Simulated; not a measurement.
Q: The nobelium ion No3+, configuration [Rn] 5f13. Calculated with a radial shooting solver on a logarithmic mesh with Libxc functionals: Dirac Kohn-Sham, B86b exchange with PBE correlation, spin-unpolarised, spherical densities, point nucleus; open shells are shared between the two j in proportion to 2j + 1. Some entries of the table are withheld. Estimate them.

orbital,occ.,eigenvalue (eV),r(max) (bohr),<r> (bohr)
1s1/2,2,-150041.4,0.006594,0.01157
2s1/2,2,-29209.75,0.04101,(1)
2p1/2,2,-28233.37,0.02829,0.03802
2p3/2,4,-21732.60,0.03864,0.04974
3s1/2,2,-7625.019,0.1167,0.1251
3p1/2,2,-7185.997,0.1073,0.1168
3p3/2,4,-5647.691,0.1276,0.1377
3d3/2,4,-4991.597,0.09730,(2)
3d5/2,6,-4701.629,0.1025,(3)
4s1/2,2,-2074.093,0.2587,0.2695
4p1/2,2,-1871.386,(4),0.2665
4p3/2,4,-1450.076,(5),0.3060
4d3/2,4,(6),0.2784,0.2991
4d5/2,6,(7),0.2888,0.3103
4f5/2,6,-658.9072,0.2401,0.2921
4f7/2,8,-638.1984,0.2445,0.2974
5s1/2,2,-502.9918,0.5241,0.5453
5p1/2,2,-418.7770,0.5342,0.5609
5p3/2,4,-307.8271,0.6093,0.6435
5d3/2,4,-187.1830,0.6420,0.6997
5d5/2,6,-170.9166,0.6651,0.7275
6s1/2,2,(8),1.093,1.194
6p1/2,2,-68.3388,1.179,1.320
6p3/2,4,-50.6371,1.395,1.579
5f5/2,5.57143,-37.7032,0.7737,0.9937
5f7/2,7.42857,-35.2395,0.7903,1.026
7s1/2,0,-25.1666,2.609,(9)
6d3/2,0,-24.3257,1.841,2.214
6d5/2,0,-23.1192,1.937,2.320
7p1/2,0,-19.5017,3.010,3.294

A: 
(1) 2s1/2 <r> (bohr): 0.04770
(2) 3d3/2 <r> (bohr): 0.1180
(3) 3d5/2 <r> (bohr): 0.1240
(4) 4p1/2 r(max) (bohr): 0.2539
(5) 4p3/2 r(max) (bohr): 0.2920
(6) 4d3/2 eigenvalue (eV): -1140.491
(7) 4d5/2 eigenvalue (eV): -1066.812
(8) 6s1/2 eigenvalue (eV): -93.8508
(9) 7s1/2 <r> (bohr): 2.853

The calculation behind this took 0.2 s of wall time on one thread of Intel Xeon 6975P-C. The host was shared with other jobs, which can slow a run.
